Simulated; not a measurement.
Consider the ligand exchange at a B–O bond: `BOC[SiH2]Br` + `O=C[SeH]` → `B[Se]C=O` + `OC[SiH2]Br`.

Isolated molecules relaxed with PBE0-D4/def2-TZVP; ΔE leaves out vibrations. CBS: MP2 limit from def2 TZ/QZ plus the TZ coupled-cluster correction, frozen cores. DFT in def2-TZVPP. For Br, Se outer-core shells are correlated without core-valence functions, which leaves a few kJ/mol of doubt a bond. Scalar relativity is left out up to krypton. Each species was taken in one conformer, which may not be the lowest.

`BOC[SiH2]Br`:

Cartesian coordinates in Å:
```
B 1.115 1.437 -0.915
O 0.616 0.195 -1.042
C -0.654 -0.158 -0.521
Si -0.461 -1.250 1.005
Br 0.625 -0.092 2.555
H 0.455 2.303 -0.408
H 2.216 1.616 -1.345
H -1.200 -0.714 -1.291
H -1.240 0.734 -0.271
H 0.329 -2.464 0.701
H -1.801 -1.606 1.532
```

`O=C[SeH]`:

```xyz
5

O    -1.264    0.084   -1.249
C    -0.361   -0.153   -0.513
Se    0.106    0.982    0.974
H     0.295   -1.037   -0.604
H     1.223    0.124    1.392
```

`B[Se]C=O`:

```xyz
7

B     0.527    1.107   -0.727
Se    0.775   -0.775   -0.724
C    -0.502   -1.169    0.710
O    -0.726   -2.261    1.109
H     1.155    1.758   -1.498
H    -0.252    1.583    0.043
H    -0.977   -0.243    1.088
```

`OC[SiH2]Br`:

```xyz
9

O     1.262    1.018   -0.657
C    -0.088    0.890   -0.253
Si   -0.558   -0.896    0.115
Br    0.939   -1.629    1.603
H     1.818    0.614    0.018
H    -0.703    1.252   -1.084
H    -0.322    1.527    0.612
H    -1.906   -1.010    0.724
H    -0.442   -1.765   -1.078
```

(1) Is it downhill or uphill in electronic energy at CCSD(T)/CBS, and by how much? (An estimate is asked.)

(2) What do these levels give: PBE-D4, r2SCAN-D4, PBE0-D4, r2SCAN, PBE0, MP2/def2-TZVPP, CCSD(T)/def2-TZVPP, MP2/def2-QZVPP, SCS-MP2/def2-QZVPP, HF/CBS(def2), MP2/CBS(def2), CCSD/CBS(def2)? (Best estimate.)

Largest T1 diagnostic among the species: 0.016.

## Answers

(1) The program gave: Uphill: ΔE = +0.54 eV.

(2) The program gave: PBE-D4 0.53, r2SCAN-D4 0.57, PBE0-D4 0.53, r2SCAN 0.56, PBE0 0.52, MP2/def2-TZVPP 0.54, CCSD(T)/def2-TZVPP 0.57, MP2/def2-QZVPP 0.53, SCS-MP2/def2-QZVPP 0.59, HF/CBS(def2) 0.73, MP2/CBS(def2) 0.51, CCSD/CBS(def2) 0.57 eV.

In def2-TZVPP, CCSD(T) changes the Hartree–Fock value by −0.15 eV (the triples alone add −0.03 eV) and MP2 changes it by −0.17 eV.

Wall-clock times of runs on species here (5 to 11 atoms): PBE-D4/def2-TZVPP single point (4 runs), 1.1 to 3.5 s each; PBE0-D4/def2-TZVPP single point (4 runs), 1.4 to 4.1 s each; r2SCAN-D4/def2-TZVPP single point (4 runs), 1.9 to 7.5 s each; PBE0-D4/def2-TZVP relaxation (4 runs), 20 to 52 s each; PBE0-D4/def2-TZVP vibrational analysis (3 runs), 69 s to 2.1 min each; CCSD(T)/def2-TZVPP single point (4 runs), 36 s to 2 min each. They ran on 2 to 4 threads of various AMD EPYC and Arm Neoverse processors (where recorded). Some hosts were shared, and the program was a development build.
